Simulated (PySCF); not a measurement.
CH₈InP, neutral, multiplicity 1. Atoms are numbered in the order given.

```xyz
11

In    -0.4793    -0.1292     0.5104
H      0.1746    -1.5063     1.3690
H     -1.9856    -0.3123    -0.3607
C      0.2840     1.8832     0.9454
H     -0.2208     2.2793     1.8409
H      0.0844     2.5706     0.1095
H      1.3659     1.8609     1.1453
P      1.1741    -0.5330    -1.8367
H      2.5895    -0.4914    -1.7162
H      1.0665     0.3643    -2.9335
H      1.0963    -1.7377    -2.5862
```

The structure is a stationary point at B3LYP-D3(BJ)/def2-SVP. The structure was generated by enumeration; whether it is a known compound was not checked. The def2 effective core potentials stand for the cores of In; spin–orbit coupling is left out.

The numbers are results of HF/def2-TZVP (PySCF), not measurements.

ESP charges are fitted to the potential on shells at 1.4 to 2.0 van der Waals radii. Atomic charges (e):

```json
[
 {"atom": "In1", "Löwdin": "0.08", "Mulliken": "0.55", "ESP fit": "0.77"},
 {"atom": "H2", "Löwdin": "-0.12", "Mulliken": "-0.17", "ESP fit": "-0.33"},
 {"atom": "H3", "Löwdin": "-0.12", "Mulliken": "-0.17", "ESP fit": "-0.33"},
 {"atom": "C4", "Löwdin": "-0.56", "Mulliken": "-0.70", "ESP fit": "-0.62"},
 {"atom": "H5", "Löwdin": "0.11", "Mulliken": "0.12", "ESP fit": "0.13"},
 {"atom": "H6", "Löwdin": "0.11", "Mulliken": "0.11", "ESP fit": "0.10"},
 {"atom": "H7", "Löwdin": "0.11", "Mulliken": "0.11", "ESP fit": "0.10"},
 {"atom": "P8", "Löwdin": "0.39", "Mulliken": "-0.11", "ESP fit": "0.07"},
 {"atom": "H9", "Löwdin": "0.01", "Mulliken": "0.08", "ESP fit": "0.04"},
 {"atom": "H10", "Löwdin": "0.01", "Mulliken": "0.08", "ESP fit": "0.04"},
 {"atom": "H11", "Löwdin": "0.01", "Mulliken": "0.08", "ESP fit": "0.03"}
]
```
